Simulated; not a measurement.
The same redistribution along the group F, Cl, Br.

Computed with an electronic-structure code on PBE0-D4/def2-TZVP structures; ΔE is electronic, products minus reactants. CBS: MP2 limit from def2 TZ/QZ plus the TZ coupled-cluster correction, frozen cores. Functionals use def2-TZVPP. Elements past krypton have def2 core potentials. For Br, Sn outer-core shells are correlated without core-valence functions, which leaves a few kJ/mol of doubt a bond. Scalar relativity is left out up to krypton. Each species was taken in one conformer, which may not be the lowest.

| reaction | B97M-V (kcal/mol) | RPA@PBE/def2-TZVPP (kcal/mol) | ωB97M-V (kcal/mol) | ωB97X-V (kcal/mol) |
| --- | --- | --- | --- | --- |
| `C[CH2][Sn][F]` + `C[Si]N` → `[CH3][Sn][F]` + `CC[Si]N` | -0.6 | -0.3 | -0.7 | -0.7 |
| `C[CH2][Sn][Cl]` + `C[Si]N` → `[CH3][Sn][Cl]` + `CC[Si]N` | -0.6 | 0.0 | -0.7 | -0.7 |
| `C[CH2][Sn][Br]` + `C[Si]N` → `[CH3][Sn][Br]` + `CC[Si]N` | -0.6 | 0.0 | -0.7 | -0.6 |

Give the CCSD(T)/CBS values in the same order. (Estimate.)

Computed: -0.6, -0.3, -0.1 kcal/mol.

Largest T1 diagnostic: 0.015, for `[CH3][Sn][F]`.

Wall times of runs on species here (6 to 11 atoms): PBE0-D4/def2-TZVPP single point (8 runs), 1.1 to 4.4 s each; PBE0-D4/def2-TZVP vibrational analysis (8 runs), 33 s to 4.2 min each. They ran on 2 to 4 threads of various Arm Neoverse and Intel Xeon processors (where recorded). Some hosts were shared, so the times are rough. The program was a development build.
